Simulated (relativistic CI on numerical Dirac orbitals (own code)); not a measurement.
**Sensitivity of the levels of At⁴⁶⁺ to α and to the nuclear radius**

Computed by Dirac-Coulomb-Breit CI, KLI orbitals optimised for each configuration, derivatives by finite differences, unscaled Slater integrals, QED left out (own radial code, finite nucleus).

Configuration list (outside the closed core [Ar] 3d10): 4s²4p⁶4d³, 4s²4p⁶4d²4f, 4s²4p⁵4d⁴, 4s²4p⁶4d4f², 4s4p⁶4d⁴, 4p⁶4d⁵, 4s²4p⁶4d²5s, 4s²4p⁶4d4f5s. Levels of other configurations are missing.

With x = (α/α₀)² − 1 an excitation energy changes as ω = ω₀ + qx; K = 2q/ω₀ is the relative enhancement. Terms are leading LS components, so labels can repeat. The field-shift factor is F = δν/δ⟨r²⟩ for the transition from the lowest level.

Lowest level 4s²4p⁶4d³ ⁴F3/2.

```csv
Level,ω₀ (cm⁻¹),q (cm⁻¹),F (GHz/fm²)
4s²4p⁶4d³ ⁴F5/2,278338,319000,15.9
4s²4p⁶4d³ ⁴P3/2,300643,315600,15.2
4s²4p⁶4d³ ²G7/2,321717,322000,16.1
4s²4p⁶4d³ ⁴P1/2,322063,317500,14.7
4s²4p⁶4d³ ²H9/2,323577,316000,16.7
4s²4p⁶4d³ ²D5/2,412644,330300,16
4s²4p⁶4d³ ⁴F7/2,592151,634500,31.6
4s²4p⁶4d³ ⁴F9/2,613623,638300,32.5
4s²4p⁶4d³ ⁴P3/2,626844,637900,30.3
4s²4p⁶4d³ ²P1/2,639360,638600,30.8
4s²4p⁶4d³ ⁴P5/2,643701,631000,29.2
4s²4p⁶4d³ ²H11/2,654088,635700,33.4
4s²4p⁶4d³ ²D5/2,680662,644100,30.1
4s²4p⁶4d³ ²F7/2,684477,635000,30.9
4s²4p⁶4d³ ²D3/2,758329,646200,32.4
4s²4p⁶4d³ ²G9/2,925003,956700,47.5
4s²4p⁶4d³ ²P3/2,974144,954000,45.7
4s²4p⁶4d³ ²D5/2,1013504,952000,47.2
4s²4p⁵4d⁴ ⁴P°3/2,1619543,104300,29.8
4s²4p⁵4d⁴ ⁶D°5/2,1862861,423100,45.1
4s²4p⁵4d⁴ ⁴P°1/2,1899403,424200,42.8
4s²4p⁵4d⁴ ⁴D°7/2,1904662,428100,45.9
4s²4p⁵4d⁴ ²D°3/2,1908885,415500,45.1
```

At this charge energies of transitions that change n are usually good to better than 1 %, and those within a shell (Δn = 0) to a few per cent.

**Question.** Which transition from the lowest level has the largest |K|?

**Answer.** 4s²4p⁶4d³ ⁴F5/2 at 278338 cm⁻¹, K = 2.29.
